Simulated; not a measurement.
Valence configurations of Rn3+. Calculated with a radial shooting solver on a logarithmic mesh with Libxc functionals: Dirac Kohn-Sham, PBEsol, spin-unpolarised, spherical densities, point nucleus; open shells fill j = l - 1/2 first. Energies are relative to [Hg] 6p3; eigenvalues in eV.

valence,E (eV),e(4f5/2),e(4f7/2),e(5d3/2),e(5d5/2),e(6p1/2)
[Hg] 6p3,0.000,-250.37,-243.32,-78.959,-74.493,-37.702
[Xe] 4f14 5d10 6s1 6p4,17.595,-252.42,-245.38,-80.806,-76.315,-38.736
[Xe] 4f14 5d9.5 6s2 6p3.5,21.257,-254.13,-247.08,-81.749,-77.207,-38.798
[Xe] 4f14 5d9 6s2 6p4,43.420,-257.90,-250.85,-84.519,-79.900,-39.871
[Xe] 4f14 5d8 6s2 6p5,90.471,-265.46,-258.40,-90.004,-85.233,-41.958
[Xe] 4f13.5 5d10 6s2 6p3.5,107.84,-261.98,-254.85,-83.049,-78.399,-38.973
[Xe] 4f13 5d10 6s2 6p4,220.95,-273.74,-266.51,-87.179,-82.344,-40.231
[Xe] 4f12 5d10 6s2 6p5,463.35,-297.66,-290.25,-95.551,-90.344,-42.713
[Xe] 4f12 5d9 6s2 6p6,518.67,-305.48,-298.06,-101.20,-95.836,-44.781

NIST lists [Hg] 6p3 as the ground configuration; this level of theory agrees among the configurations tried. The energies are those of spherical spin-averaged densities, not of single terms.

Time and hardware: 9 timed runs behind this took 0.25 s of wall time each, on one thread (processor not recorded).
